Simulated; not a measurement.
Th, 90 electrons, occupied as [Rn] 6d2 7s2 (the NIST ground configuration). Calculated with a radial shooting solver on a logarithmic mesh with Libxc functionals: Dirac Kohn-Sham, PBE, spin-unpolarised, spherical densities, point nucleus; open shells are shared between the two j in proportion to 2j + 1. Some entries of the table are withheld. Estimate them.

| orbital | occ. | eigenvalue (Ry) | <r^2> (bohr^2) |
|---|---|---|---|
| 1s1/2 | 2 | -8071.392 | 0.0002780 |
| 2s1/2 | 2 | -1494.989 | 0.004113 |
| 2p1/2 | 2 | -1440.175 | 0.002849 |
| 2p3/2 | 4 | -1187.715 | 0.004017 |
| 3s1/2 | 2 | -374.5872 | 0.02660 |
| 3p1/2 | 2 | -349.7733 | (1) |
| 3p3/2 | 4 | -291.9469 | (2) |
| 3d3/2 | 4 | -252.4883 | (3) |
| 3d5/2 | 6 | -240.6301 | (4) |
| 4s1/2 | 2 | -94.15723 | 0.1241 |
| 4p1/2 | 2 | -83.07065 | 0.1243 |
| 4p3/2 | 4 | -68.16791 | 0.1525 |
| 4d3/2 | 4 | -50.46118 | 0.1530 |
| 4d5/2 | 6 | -47.70661 | 0.1621 |
| 4f5/2 | 6 | (5) | 0.1589 |
| 4f7/2 | 8 | (6) | 0.1635 |
| 5s1/2 | 2 | -20.72029 | 0.5446 |
| 5p1/2 | 2 | -16.50648 | 0.5964 |
| 5p3/2 | 4 | -13.09376 | 0.7323 |
| 5d3/2 | 4 | -6.94337 | 0.9481 |
| 5d5/2 | 6 | -6.44128 | 1.008 |
| 6s1/2 | 2 | -3.35377 | (7) |
| 6p1/2 | 2 | -2.14152 | 3.323 |
| 6p3/2 | 4 | -1.56620 | 4.262 |
| 7s1/2 | 2 | -0.32479 | 18.68 |
| 6d3/2 | 0.8 | -0.24969 | (8) |
| 6d5/2 | 1.2 | -0.21152 | (9) |

Answer. 
(1) 3p1/2 <r^2> (bohr^2): 0.02397
(2) 3p3/2 <r^2> (bohr^2): 0.03013
(3) 3d3/2 <r^2> (bohr^2): 0.02268
(4) 3d5/2 <r^2> (bohr^2): 0.02432
(5) 4f5/2 eigenvalue (Ry): -24.48457
(6) 4f7/2 eigenvalue (Ry): -23.78238
(7) 6s1/2 <r^2> (bohr^2): 2.639
(8) 6d3/2 <r^2> (bohr^2): 11.02
(9) 6d5/2 <r^2> (bohr^2): 12.37

Run time: the calculation behind this took 0.21 s of wall time on one thread (processor not recorded).
